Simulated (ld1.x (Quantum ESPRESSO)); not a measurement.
**PBE ultrasoft dataset for Li, scalar-relativistic all-electron reference.**

The input file (ld1.x (Quantum ESPRESSO) 7.5):

```
&input
   title='Li', zed=3., rel=1, dft='PBE', iswitch=3,
   config='[He] 2s0 2p1 3d-2',
   nld=3, rlderiv=4.55, eminld=-6.0, emaxld=5.0, deld=0.02
 /
 &inputp
   pseudotype=3, tm=.true., lloc=-1, rcloc=2.50,
   nlcc=.false.,
   which_augfun='PSQ', rmatch_augfun=1.05,
   file_pseudopw='Li.UPF', file_wfcaegen='ae.wfc', file_wfcncgen='nc.wfc', file_beta='beta', file_chi='chi', file_wfcusgen='us.wfc'
 /
5
1S  1  0   2.00   0.00  1.00  1.10  0.0
2S  2  0   0.00   0.00  1.00  1.10  0.0
2P  2  1   1.00   0.00  3.80  4.20  0.0
2P  2  1   0.00   0.20  3.80  4.20  0.0
3D  3  2  -2.00   0.50  3.75  4.00  0.0
 &test
   configts(1)='1s2 2s0 2p1'
 /
```

Command:

```bash
ld1.x < Li.in > Li.out
```

The program printed (shortened: banner, matrices, multipoles, cross overlaps and the repeated all-electron block are left out):

```
Program LD1 v.7.5

     !!!!!!!!!!!!!!!!!!! WARNING !!!!!!!!!!!!!!!!!!!!!!!
     Message from routine ld1_readin:
     US requires at least two energies per channel 3D
     !!!!!!!!!!!!!!!!!!!!!!!!!!!!!!!!!!!!!!!!!!!!!!!!!!!
     --------------------------- All-electron run ----------------------------

     Li
     scalar relativistic calculation

     atomic number is  3.00
     dft =PBE   lsd =0 sic =0 latt =0  beta=0.20 tr2=1.0E-14
     Exchange-correlation= PBE
                           (   1   4   3   4   0   0   0)
     mesh =1017 r(mesh) =  99.62247 a.u. xmin = -7.00 dx = 0.01250
     1 Ry =  13.60569312 eV, c = 137.03599908

     n l     nl                  e(Ry)          e(Ha)          e(eV)
     1 0     1S 1( 2.00)        -3.9219        -1.9609       -53.3597
     2 0     2S 1( 0.00)        -0.2460        -0.1230        -3.3470
     2 1     2P 1( 1.00)        -0.1149        -0.0575        -1.5636

     final scf error:  1.8E-15 reached in  30 iterations

     Etot =     -14.773194 Ry,      -7.386597 Ha,    -200.999544 eV

     Ekin =      14.680139 Ry,       7.340069 Ha,     199.733462 eV
     Encl =     -33.732383 Ry,     -16.866191 Ha,    -458.952445 eV
     Eh   =       7.790824 Ry,       3.895412 Ha,     105.999560 eV
     Exc  =      -3.511774 Ry,      -1.755887 Ha,     -47.780121 eV

     normalization and overlap integrals

     s(1S/1S) =  1.000000  <r> =   0.5806  <r2> =    0.4633  r(max) =   0.3593
     s(2S/2S) =  1.000000  <r> =   3.8876  <r2> =   18.0146  r(max) =   3.1233
     s(2P/2P) =  1.000000  <r> =   4.8805  <r2> =   29.2467  r(max) =   3.8628

     ------------------------ End of All-electron run ------------------------

     --------------------- Generating US pseudopotential ---------------------

      Generating local potential from pseudized AE potential:
      Matching radius rcloc =   2.5000

      Local pseudo, rcloc= 2.525 Estimated cut-off energy=     3.50 Ry
      Wfc-us  1S rcutus= 1.107  Estimated cut-off energy=    41.45 Ry
      Wfc-us  2S rcutus= 1.107  Estimated cut-off energy=    89.00 Ry
      Wfc-us  2P rcutus= 4.164  Estimated cut-off energy=     4.35 Ry
      Wfc-us  2P rcutus= 4.164  Estimated cut-off energy=     5.91 Ry
      Wfc-us  3D rcutus= 3.961  Estimated cut-off energy=     7.13 Ry

     Q pseudized with Bessel functions
     Expected ecutrho=     334.3775 due to l1=  0   l2=  2

     ------------------- End of pseudopotential generation -------------------

     Computing logarithmic derivative in   4.57294
     Computing logarithmic derivative in   4.57294
     Computing the partial wave expansion
     R is outside the sphere for l=    0 j= 0.00
     R is outside the sphere for l=    0 j= 0.00
     R is outside the sphere for l=    1 j= 0.00
     R is outside the sphere for l=    1 j= 0.00
     R is outside the sphere for l=    2 j= 0.00

     ---------------------- Testing the pseudopotential ----------------------

     Li
     scalar relativistic calculation

     atomic number is  3.00   valence charge is  3.00
     dft =PBE   lsd =0 sic =0 latt =0  beta=0.20 tr2=1.0E-14
     mesh =1017 r(mesh) =  99.62247 xmin = -7.00 dx = 0.01250

     n l     nl             e AE (Ry)        e PS (Ry)    De AE-PS (Ry)
     1 0     1S   1( 2.00)       -3.92186       -3.92186       -0.00000
     2 0     2S   1( 0.00)       -0.24600       -0.24600        0.00000
     2 1     2P   1( 1.00)       -0.11492       -0.11492        0.00000

     eps = 4.9E-17  iter =  3

     Etot =     -14.773194 Ry,      -7.386597 Ha,    -200.999544 eV
     Etotps =   -14.365759 Ry,      -7.182880 Ha,    -195.456113 eV

     Ekin =       5.146515 Ry,       2.573257 Ha,      70.021899 eV
     Encl =     -12.685919 Ry,      -6.342959 Ha,    -172.600716 eV
     Ehrt =       7.328040 Ry,       3.664020 Ha,      99.703069 eV
     Ecxc =      -3.252802 Ry,      -1.626401 Ha,     -44.256629 eV
     Epseu=     -10.901594 Ry,      -5.450797 Ha,    -148.323736 eV

     ---------------------- End of pseudopotential test ----------------------
```

Generation and configuration tests took about 3.3 s on one core of a shared server CPU.
